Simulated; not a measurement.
A nudged elastic band was laid between two geometries of CH4Cl2Si (8 atoms, charge 0, multiplicity 1).

Computed with RKS PBE0-D4/6-31G* in the program.

* movable images: 3
* climbing image: no
* spring: 5.0 eV/Å²
* optimiser: quadratic models (default)
* start path: through a guess of the saddle point
* force threshold: 0.03 eV/Å
* iteration limit: 60
* end points: relaxed

Image 0:

```xyz
8
Properties=species:S:1:pos:R:3
Si 0.413 0.018 0.033
C 0.848 -0.009 1.839
H -0.054 -0.099 2.452
H 1.503 -0.859 2.060
H 1.367 0.913 2.120
H 1.583 0.129 -0.865
Cl -0.812 1.627 -0.358
Cl -0.576 -1.720 -0.464
```

Image 4:

```xyz
8
Properties=species:S:1:pos:R:3
Si -0.165 0.192 -1.234
C 1.409 -0.097 1.839
H 0.507 -0.712 1.894
H 2.026 -0.285 2.723
H 1.135 0.962 1.809
H 1.988 -0.359 0.947
Cl -1.266 1.759 -0.393
Cl -1.362 -1.460 -0.769
```

Problem. What changes between the two ends?

Solution. Bonds broken: Si1–C2, Si1–H6. Bonds formed: C2–H6. CH4Cl2Si becomes CH4 + Cl2Si.

Problem. What energy profile does the band end with?

Solution. The forces met the threshold. The highest image is number 1 of 0 to 4, 2.13 eV above the first end and 0.62 eV above the last; the last end lies 1.51 eV above the first. Neighbouring images differ by up to 2.1 eV, so the band resolves the path poorly. No image climbed, so the highest image needn't sit at the top of the path. A band with more images between the same ends climbed to 3.54 eV, so this one has probably stepped over the top. So few images can step over the top or miss a turn of the path. The orbitals stay closed-shell, which can raise the energy where a bond breaks towards radicals; this wasn't checked here.

| image | path coordinate (Å) | energy (eV) | Si1–C2 (Å) | Si1–H6 (Å) | C2–H6 (Å) |
| --- | --- | --- | --- | --- | --- |
| 0 | 0.00 | 0.00 | 1.86 | 1.48 | 2.81 |
| 1 | 0.99 | 2.13 | 1.95 | 1.44 | 1.93 |
| 2 | 1.99 | 2.05 | 2.59 | 1.82 | 1.17 |
| 3 | 2.98 | 1.52 | 3.39 | 2.71 | 1.10 |
| 4 | 3.97 | 1.51 | 3.46 | 3.11 | 1.09 |

Problem. What is the geometry of the highest image?

Solution. 
```xyz
8
Properties=species:S:1:pos:R:3
Si 0.310 -0.002 -0.167
C 0.925 0.000 1.683
H 0.017 -0.195 2.219
H 1.684 -0.759 1.960
H 1.348 0.979 1.971
H 1.749 0.029 -0.067
Cl -0.921 1.631 -0.344
Cl -0.840 -1.683 -0.440
```

The band took 20 iterations and roughly 4 core-minutes.

The run took 4.1 min on 1 thread of Arm Neoverse V1, with other jobs on the host, peak memory 0.17 GiB.
